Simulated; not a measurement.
Ideal-gas functions of CH5GaO2, SMILES `O[CH](O)[GaH2]` at 298.15 K and 1 bar, from a frequency run at PBE0-D4/def2-TZVP.

Molar mass 118.77 g/mol, point group C1 (symmetry number 1), electronic degeneracy 1, moments of inertia 55.934, 180.981, 219.012 u Å². Harmonic wavenumbers (cm⁻¹, unscaled): 111, 151, 207, 331, 418, 430, 578, 592, 632, 743, 1031, 1055, 1157, 1251, 1382, 1421, 1946, 1972, 3042, 3784, 3828.

Use S(trans) = R[1.5 ln M + 2.5 ln T − 1.1517]; rotational temperatures θ = 24.2544 K / I; S(rot) = R[ln(√π/σ · √(T³/θAθBθC)) + 1.5]; for each mode x = 1.438777 ν̃/T, S = R[x/(eˣ − 1) − ln(1 − e⁻ˣ)] and H = RT x/(eˣ − 1); 1 cm⁻¹ = 0.0119627 kJ/mol; R = 8.31446 J/(mol·K).

By hand: the entropy, in J/(mol·K).

Translation 168.4. Rotation: θ = 0.4336, 0.134, 0.1107 K, giving 109.3. Vibration, mode by mode: 13.60, 11.13, 8.66, 5.25, 3.76, 3.59, 2.05, 1.94, 1.66, 1.08, 0.35, 0.31, 0.21, 0.14, 0.08, 0.07, 0.01, 0.01, 0.00, 0.00, 0.00, in all 53.9. Electronic 0.0. Sum 331.6 J/(mol·K).

By hand: H − E and G − E in kJ/mol, counted from the electronic energy.

Zero-point energy ½ × 26062 × 0.0119627 = 155.9; thermal vibration 9.3; translation, rotation and pV give 4 RT = 9.9. H − E = 175.1 kJ/mol, and G − E = 175.1 − 298.15 × 331.6/1000 = 76.2 kJ/mol.

Vibration gives 16 % of the entropy, 13.6 J/(mol·K) of it from the mode under 150 cm⁻¹: soft modes count most, and the harmonic formula is weakest for them. The sum counts one conformer and one mirror image; others add a mixing term.

Wall-clock times of runs on this molecule (9 atoms): PBE0-D4/def2-TZVP relaxation, 35 s; PBE0-D4/def2-TZVP vibrational analysis, 85 s. They ran on 4 threads of Arm Neoverse V2. The hosts were shared, so the times are rough. The program was a development build.
